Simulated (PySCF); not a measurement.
**Structure from 2D NMR**

Compound of formula C₆H₃ClN₂. Correlations simulated from computed shifts and the bond graph:

HSQC (one-bond C–H):
| δH | δC |
| --- | --- |
| 9.58 | 154.9 |
| 9.45 | 156.7 |
| 3.53 | 103.3 |

HMBC (two and three bonds, from the bond graph):
| δH | δC |
| --- | --- |
| 9.58 | 152.0, 125.2 |
| 9.45 | 152.0, 125.2, 81.2 |
| 3.53 | 125.2, 81.2 |

Carbons without hydrogens: δ 152.0, 125.2, 81.2.

Theory: GIAO PBE0/pcSseg-1 shieldings, structure optimised with GFN2-xTB, in PySCF (gas phase, no relativistic terms, a single conformation).

Chemical shifts δ = σref − σ; TMS for ¹H (31.72 ppm) and ¹³C (186.93 ppm), all at this level.

Exchangeable hydrogens are left out of these lists.

Assemble the structure.

Results:

SMILES C#Cc1cnncc1Cl.

Mapped SMILES: `[CH:1]#[C:2][c:3]1[cH:4][n:5][n:6][cH:7][c:8]1[Cl:9]`. Hydrogens are named by the atom that carries them.

- δC 156.7 is C4, an aromatic CH next to a ring nitrogen (δH 9.45).
- δC 154.9 is C7, an aromatic CH next to a ring nitrogen (δH 9.58).
- δC 152.0 is C8, an aromatic carbon bearing chlorine.
- δC 125.2 is C3, a substituted aromatic carbon.
- δC 103.3 is C1, a terminal alkyne carbon (δH 3.53).
- δC 81.2 is C2, an alkyne carbon.
- HMBC from δH 9.58 reaches the proton-free carbons C8, C3.
- HMBC from δH 9.45 reaches the proton-free carbons C8, C3, C2.
- HMBC from δH 3.53 reaches the proton-free carbons C3, C2.

This is the structure that produced the data.

Carbons that carry Cl, above all several Cl atoms, come out too deshielded, partly because spin–orbit coupling is missing. Shifts are as computed. Against solution values, carbons near 30 ppm lie about +3 ppm off and those near 130 ppm about +5 ppm; carbons on Cl a further +6 ppm. Of 1211 compounds with measured shifts, 218 miss one by over three times the rms of a fit or turn the order of signals round; such compounds aren't used in these exercises.

Run time: the PBE0/pcSseg-1 NMR shielding run behind this (12 atoms in its input) took 31 s (wall time) on one thread (processor not recorded).
